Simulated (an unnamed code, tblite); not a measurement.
Removing and adding an electron: (Cl2Ga-mu-NMe2)2 (C4H12Cl4Ga2N2). The state is a singlet with charge 0. Geometry: r2SCAN-D4/def2-SVP. The unnamed code, gas phase; energy differences of separate SCF runs; the oxidised species was run as a doublet alone; the reduced species was run as a doublet alone.

Cartesian coordinates in Å:
```
Ga -0.390 0.657 1.198
Cl -1.421 2.556 1.136
Cl 0.032 -0.215 3.130
N -1.240 -0.674 -0.034
C -1.502 -1.986 0.597
C -2.461 -0.174 -0.702
Ga 0.387 -0.652 -1.202
Cl 1.419 -2.550 -1.152
Cl -0.041 0.229 -3.129
N 1.240 0.675 0.033
C 1.510 1.987 -0.594
C 2.456 0.169 0.704
H -1.812 -2.720 -0.165
H -0.598 -2.362 1.094
H -2.302 -1.894 1.350
H -2.784 -0.881 -1.484
H -3.276 -0.057 0.031
H -2.272 0.800 -1.171
H 1.820 2.719 0.170
H 2.312 1.892 -1.345
H 0.609 2.367 -1.095
H 2.261 -0.805 1.172
H 3.272 0.047 -0.028
H 2.782 0.873 1.487
```

The xTB rows come from tblite. Single mean-field runs in def2-TZVP are fitted with def2-universal-jkfit. HOMO above LUMO, or a gap near zero within one spin, warns that the state may not be the lowest or that an electron is smeared out.

```tsv
level	−HOMO (eV)	vertical IE (eV)	−LUMO (eV)	vertical EA (eV)	HOMO–LUMO gap (eV)	IE − EA (eV)	remarks
GFN1-xTB	11.06	13.35	6.11	4.09	4.95	9.25	–
GFN2-xTB	11.43	13.41	6.54	4.51	4.89	8.90	–
PBE-D4/def2-TZVP	7.06	9.23	1.64	-0.26	5.42	9.49	HOMO above zero (-1 doublet), gap within one spin near zero (+1 doublet)
```

Estimate the rows for PBE0-D4/def2-TZVP, r2SCAN0-D4/def2-TZVP.


| level | −HOMO (eV) | vertical IE (eV) | −LUMO (eV) | vertical EA (eV) | HOMO–LUMO gap (eV) | IE − EA (eV) | remarks |
| --- | --- | --- | --- | --- | --- | --- | --- |
| PBE0-D4/def2-TZVP | 8.40 | 9.85 | 0.68 | -0.60 | 7.72 | 10.46 | HOMO above zero (-1 doublet) |
| r2SCAN0-D4/def2-TZVP | 8.60 | 9.97 | 0.52 | -0.74 | 8.08 | 10.70 | HOMO above zero (-1 doublet) |

Relaxing the oxidised species (r2SCAN-D4/def2-SVP) changes its energy by -0.24 eV at PBE-D4/def2-TZVP, so the adiabatic ionisation energy to this nearest minimum is 8.98 eV. At PBE0-D4/def2-TZVP it is 9.22 eV.     A HOMO above zero means that the electron is unbound at that level or that self-interaction error raises the level; the energy of removing that electron tells which. Raw xTB energy differences between charge states are shifted by several eV; the methods need an empirical correction for them. Sets without diffuse functions give affinities that are too small. A negative affinity means that the extra electron isn't bound; its size then hangs on the basis.

Wall-clock times with 24 atoms in the input: PBE-D4/def2-TZVP single point in the unnamed code (4 runs), 8 to 14 s each on one NVIDIA H100 GPU, with 2 threads; r2SCAN0-D4/def2-TZVP single point in the unnamed code (3 runs), 12 to 14 s each on one NVIDIA H100 GPU, with 2 threads; PBE0-D4/def2-TZVP single point in the unnamed code (3 runs), 12 to 13 s each on one NVIDIA H100 GPU, with 2 threads. They ran on 2 threads of AMD EPYC 7R13, plus one NVIDIA H100 GPU. Each time covers all that its run computed. The hosts and some GPUs were shared, and the unnamed code was a development build.
